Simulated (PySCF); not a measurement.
Structure problem from calculated spectra and properties.

Formula: C2H9Al2ClO2.

| Property | Result |
| --- | --- |
| 13C NMR | chemical shifts (computed TMS as zero) by class: 46.9 (2 C) ppm [GIAO HF/pcSseg-1] |
| Dipole | 1.26 D [CAM-B3LYP/def2-SVPD] |
| Polarisability | 94.8 au [CAM-B3LYP/def2-SVPD] |
| UV, first state | lowest singlet excitation: 6.41 eV (193 nm, f = 0.000) [TDDFT CAM-B3LYP/def2-SVPD] |
| 1H NMR | chemical shifts (computed TMS as zero) by class: 3.79 (1 H), 3.76 (1 H), 3.65 (1 H), 3.61 (6 H) ppm [GIAO HF/pcSseg-1] |
| NMR, other nuclei | isotropic shieldings of nuclei other than C and H, by class: 343 (2 O), 475 (1 Al), 497 (1 Al), 1023 (1 Cl) ppm [GIAO HF/pcSseg-1] |
| Valence photoelectron | vertical ionisation energy: 10.25 eV [ΔSCF CAM-B3LYP/def2-SVPD] |
| Rotational structure | rotational constants A, B, C: 1.657, 1.331, 0.849 GHz [PBE0-D3(BJ)/def2-SVP] |
| XPS | Cl2p3/2 205.2, C1s 293.2 (×2), O1s 539.1 (×2), Al1s 1567.1, Al1s 1567.6, Cl1s 2827.8 eV [ΔSCF SCAN, pcX-2 on the ionised atom, pcseg-1 elsewhere, spin-free X2C, 2p3/2 from a spin–orbit splitting computed afterwards within the 2p shell] |

Electronic properties: PySCF, gas phase, density fitting. Levels stand in brackets. Isolated species at its PBE0-D3(BJ)/def2-SVP geometry, gas phase. NMR classes are plain means over equivalent atoms (diastereotopic ones count apart unless rotation or inversion swaps them), as if these changed places fast.

Problem. Propose a structure and show how it fits.

Solution. Numbering: `[CH3:1][O+:2]1[AlH2-:3][O+:4]([CH3:5])[AlH-:6]1[Cl:7]`. 2 carbons fall into 1 class: O-methyl carbon [C1/C5] (46.9 ppm, 2 C). Hydrogen classes from least to most shielded: 1 H on an aluminium bonded to 2 O and 2 H, Al3 (3.79 ppm), 1 H on an aluminium bonded to 2 O and 2 H, Al3 (3.76 ppm), 1 H on an aluminium bonded to Cl, 2 O and H, Al6 (3.65 ppm), 6 H on 2 O-methyl carbons, C1/C5 (3.61 ppm). The other shieldings belong to: 343 ppm, oxygen bonded to 2 Al and C [O2/O4]; 475 ppm, aluminium bonded to 2 O and 2 H [Al3]; 497 ppm, aluminium bonded to Cl, 2 O and H [Al6]; 1023 ppm, chlorine bonded to Al [Cl7]. The core levels belong to: Cl2p3/2 205.2 eV, chlorine bonded to Al [Cl7]; C1s 293.2 eV, O-methyl carbon [C1/C5]; O1s 539.1 eV, oxygen bonded to 2 Al and C [O2/O4]; Al1s 1567.1 eV, aluminium bonded to 2 O and 2 H [Al3]; Al1s 1567.6 eV, aluminium bonded to Cl, 2 O and H [Al6]; Cl1s 2827.8 eV, chlorine bonded to Al [Cl7]. One atom of each topological class was ionised and stands for its class. The first electron is taken from the HOMO, whose largest Löwdin shares are 0.32 on the aluminium bonded to 2 O and 2 H, 0.25 on an Al–H hydrogen and 0.24 on an Al–H hydrogen. By its constants the optimised geometry is an asymmetric top. Structure: `C[O+]1[AlH2-][O+](C)[AlH-]1[Cl]`. The assignments are read from this structure; whether some other isomer fits the data as well wasn't checked.

Run times: 4 timed runs behind this (inputs of 16 atoms) took 25 s to 11 min of wall time each, on one thread of Arm Neoverse N1. For example: HF/pcSseg-1 NMR shielding, 25 s; PBE0-D3(BJ)/def2-SVP geometry optimisation, 6.6 min; TDDFT CAM-B3LYP/def2-SVPD, 11 min. This isn't a like-for-like benchmark. The hosts were shared, so the times are rough.
